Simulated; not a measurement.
Reactions of H2Se2, SMILES `[SeH][SeH]`.

Gas-phase electronic energies from the program, PBE0-D4/def2-TZVP geometries. CCSD(T)/CBS is the MP2 limit (def2-TZVPP, def2-QZVPP) plus CCSD(T) − MP2 in def2-TZVPP, frozen cores. This one scheme is used for every species. For Ge, Se outer-core shells are correlated without core-valence functions, which leaves a few kJ/mol of doubt a bond. Scalar relativity is left out up to krypton. Each species was taken in one conformer, which may not be the lowest.

Question: Order these by ΔE at CCSD(T)/CBS, lowest first. (Estimate.)
A. `[SeH][SeH]` + `BC=C` → `C=CB[SeH]` + H₂Se
B. `[SeH][SeH]` + `FBF` → `FB(F)[SeH]` + H₂Se
C. `[SeH][SeH]` + `C[O][GeH2][AlH2]` → `C[O][GeH2][SeH]` + `[AlH2][SeH]`
D. `[SeH][SeH]` + `FCO[SiH3]` → `FCO[SiH2][SeH]` + H₂Se
E. `[SeH][SeH]` + `BCN=C` → `BC/N=C/[SeH]` + H₂Se
F. `[SeH][SeH]` + `NBO` → `NB(O)[SeH]` + H₂Se

Answer: C (-43.8 kcal/mol), A (-22.7 kcal/mol), D (-18.1 kcal/mol), B (-12.1 kcal/mol), F (-10.0 kcal/mol), E (+6.3 kcal/mol).

Largest T1 diagnostic: 0.013, for `FBF`.

Wall-clock times of runs on species here: PBE0-D4/def2-TZVP vibrational analysis (11 runs), 4.5 s to 2.1 min each. They ran on 2 threads of various AMD EPYC, Arm Neoverse and Intel Xeon processors (where recorded). Some shared hosts; development build.
